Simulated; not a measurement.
The structure below was handed to an optimiser as a first guess. GeF3Cl, start shape: trigonal monopyramidal, F at the apex.

```xyz
5

Ge     0.0472     0.0818    -0.3716
F      0.0472     0.0818     1.4862
F      1.9050     0.0818    -0.3716
F     -0.8817     1.6907    -0.3716
Cl    -1.1178    -1.9361    -0.3716
```
Charge 0, spin multiplicity 1.

Calculation: PBE0-D3(BJ)/def2-TZVP, restricted as run.

After 6 energy evaluations the energy has fallen by 2.59 eV and the intended bonds are there, in a shape that is tetrahedral. The end point (C3v): minimum.

Final distances Ge1–F2 1.698 Å, Ge1–F3 1.698 Å, Ge1–F4 1.698 Å, Ge1–Cl5 2.086 Å; angles at Ge1 108, 108, 108, 111, 111, 111°.

Bonds are judged by distance (1.2 times the sum of covalent radii, 1.32 for bridging hydrogen, 1.5 where pieces are held stiffly; atoms across a flat four-ring of two O, N, S or halogen bridges, and doubly bridged s-block atoms, are not joined).
